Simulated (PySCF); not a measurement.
Isomers of C9H8FP.

All values: PBE0/pcSseg-1 (PySCF) at GFN2-xTB geometries, gas phase, one conformer each.

(1) Rank by LUMO energy, lowest first.
A. `[CH3:1][C:2]#[C:3][PH:4][c:5]1[cH:6][cH:7][cH:8][c:9]([F:10])[cH:11]1` with C3–P4–C5–C6 -46°
B. `Cp1c(F)cc2ccccc21`
C. `[CH2:1]=[CH:2]/[P:3]=[C:4](\[F:5])[c:6]1[cH:7][cH:8][cH:9][cH:10][cH:11]1` with C1–C2–P3–C4 180°, P3–C4–C6–C7 180°
D. `Cc1c(F)[pH]c2ccccc12`

(2) Rank by the lowest IAO charge on any atom, highest value first.
A. `CP1C(F)=CC2=CC=CC=C21`
B. `[CH2:1]=[CH:2]/[P:3]=[C:4](\[F:5])[c:6]1[cH:7][cH:8][cH:9][cH:10][cH:11]1` with C1–C2–P3–C4 180°, P3–C4–C6–C7 180°
C. `Cc1[pH]c2ccccc2c1F`
D. `[CH2:1]=[CH:2]/[CH:3]=[P:4]\[c:5]1[cH:6][cH:7][cH:8][c:9]([F:10])[cH:11]1` with C1–C2–C3–P4 -179°, C3–P4–C5–C6 -118°

(3) Rank by the lowest Hirshfeld charge on any atom, highest value first.
A. `Cp1c(F)cc2ccccc21`
B. `[CH2:1]=[CH:2]/[P:3]=[C:4](\[F:5])[c:6]1[cH:7][cH:8][cH:9][cH:10][cH:11]1` with C1–C2–P3–C4 180°, P3–C4–C6–C7 180°
C. `CC1=C(F)PC2=CC=CC=C21`
D. `[CH3:1][C:2]#[C:3][PH:4][c:5]1[cH:6][cH:7][cH:8][c:9]([F:10])[cH:11]1` with C3–P4–C5–C6 -46°

Results:

(1) C (-2.31 eV), B (-1.24 eV), D (-1.10 eV), A (-0.70 eV).

(2) B (-0.331 e), D (-0.373 e), C (-0.425 e), A (-0.595 e).

(3) B (-0.106 e), C (-0.116 e), D (-0.140 e), A (-0.157 e).

All values together:

| SMILES | μ (D) | HOMO (eV) | LUMO (eV) | lowest IAO charge (e) | highest IAO charge (e) | lowest Hirshfeld charge (e) | highest Hirshfeld charge (e) |
| --- | --- | --- | --- | --- | --- | --- | --- |
| Cp1c(F)cc2ccccc21 | 1.92 | -6.51 | -1.24 | -0.595 (C) | +0.527 (P) | -0.157 (C) | +0.162 (P) |
| Cc1c(F)[pH]c2ccccc12 | 1.83 | -6.45 | -1.10 | -0.431 (C) | +0.383 (P) | -0.116 (C) | +0.126 (P) |
| C=C/C=P\c1cccc(F)c1 | 1.58 | -6.70 | -2.22 | -0.373 (C) | +0.355 (P) | -0.097 (C) | +0.097 (P) |
| CC#CPc1cccc(F)c1 | 2.67 | -6.71 | -0.70 | -0.439 (C) | +0.446 (P) | -0.140 (C) | +0.153 (P) |
| Cc1[pH]c2ccccc2c1F | 1.02 | -6.49 | -1.16 | -0.425 (C) | +0.390 (P) | -0.122 (C) | +0.128 (P) |
| C=C/P=C(\F)c1ccccc1 | 0.89 | -6.22 | -2.31 | -0.331 (C) | +0.298 (P) | -0.106 (C) | +0.068 (P) |

Conformers: `[CH2:1]=[CH:2]/[CH:3]=[P:4]\[c:5]1[cH:6][cH:7][cH:8][c:9]([F:10])[cH:11]1` with C1–C2–C3–P4 -179°, C3–P4–C5–C6 -118°; `[CH3:1][C:2]#[C:3][PH:4][c:5]1[cH:6][cH:7][cH:8][c:9]([F:10])[cH:11]1` with C3–P4–C5–C6 -46°; `[CH2:1]=[CH:2]/[P:3]=[C:4](\[F:5])[c:6]1[cH:7][cH:8][cH:9][cH:10][cH:11]1` with C1–C2–P3–C4 180°, P3–C4–C6–C7 180°.

Time and hardware: 6 timed runs behind this (PBE0/pcSseg-1 NMR shielding; inputs of 19 atoms) took 52 s to 2.4 min of wall time each (median 76 s), on one thread of Arm Neoverse N1 or Arm Neoverse V1 (where recorded). Some hosts were shared with other jobs, which can slow a run.
